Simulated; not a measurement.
The numbers below are computed, except where a source is named.
All-electron atom: Rf4+ in [Rn] 5f14.

Code: a radial shooting solver on a logarithmic mesh with Libxc functionals. Model: non-relativistic Kohn-Sham, LB94 model potential, spin-polarised, spherical densities, point nucleus; relativity is left out, which matters for an element this heavy.

Energy parts (eV):
| part | energy |
|---|---|
| kinetic | 935786.14 |
| electron-nucleus | -2215640.86 |
| Hartree | 359938.92 |
(The LB94 potential has no energy functional, so no total or exchange-correlation energy is given.)

Orbitals (lengths in bohr, moments of r in powers of bohr):
[
 {"orbital": "1s", "occ.": "2", "eigenvalue (eV)": "-129892.2", "<1/r>": "103.5"},
 {"orbital": "2s", "occ.": "2", "eigenvalue (eV)": "-23146.41", "<1/r>": "24.67"},
 {"orbital": "2p", "occ.": "6", "eigenvalue (eV)": "-22498.07", "<1/r>": "24.74"},
 {"orbital": "3s", "occ.": "2", "eigenvalue (eV)": "-6109.535", "<1/r>": "9.824"},
 {"orbital": "3p", "occ.": "6", "eigenvalue (eV)": "-5780.881", "<1/r>": "9.802"},
 {"orbital": "3d", "occ.": "10", "eigenvalue (eV)": "-5164.158", "<1/r>": "9.772"},
 {"orbital": "4s", "occ.": "2", "eigenvalue (eV)": "-1678.063", "<1/r>": "4.551"},
 {"orbital": "4p", "occ.": "6", "eigenvalue (eV)": "-1518.903", "<1/r>": "4.486"},
 {"orbital": "4d", "occ.": "10", "eigenvalue (eV)": "-1219.811", "<1/r>": "4.359"},
 {"orbital": "4f", "occ.": "14", "eigenvalue (eV)": "-800.0262", "<1/r>": "4.169"},
 {"orbital": "5s", "occ.": "2", "eigenvalue (eV)": "-406.2083", "<1/r>": "2.193"},
 {"orbital": "5p", "occ.": "6", "eigenvalue (eV)": "-339.9416", "<1/r>": "2.106"},
 {"orbital": "5d", "occ.": "10", "eigenvalue (eV)": "-221.2101", "<1/r>": "1.914"},
 {"orbital": "6s", "occ.": "2", "eigenvalue (eV)": "-94.3841", "<1/r>": "0.9392"},
 {"orbital": "5f", "occ.": "14", "eigenvalue (eV)": "-76.7615", "<1/r>": "1.494"},
 {"orbital": "6p", "occ.": "6", "eigenvalue (eV)": "-74.9347", "<1/r>": "0.8438"},
 {"orbital": "6d", "occ.": "0", "eigenvalue (eV)": "-46.0314", "<1/r>": "0.6391"},
 {"orbital": "7s", "occ.": "0", "eigenvalue (eV)": "-37.9703", "<1/r>": "0.4428"}
]

The highest occupied level is 6p at -74.935 eV. For comparison, the ionisation energy in NIST's Atomic Spectra Database is 64 eV (theoretical). In exact Kohn-Sham theory the highest level is minus the ionisation energy, but local and semilocal functionals leave it too shallow, through self-interaction and a potential that decays too fast; potentials with the right tail come closer. The density falls to 0.001 e/bohr^3 at r = 3.13 bohr. Summed over all electrons, <r^2> = 44.96 bohr^2, which gives a Langevin (diamagnetic) susceptibility term of -35.6 x 10^-6 cm^3/mol. The electron density at the nucleus is 8.154e+05 e/bohr^3.

Time and hardware: the calculation behind this needed 0.39 s on one thread (processor not recorded).
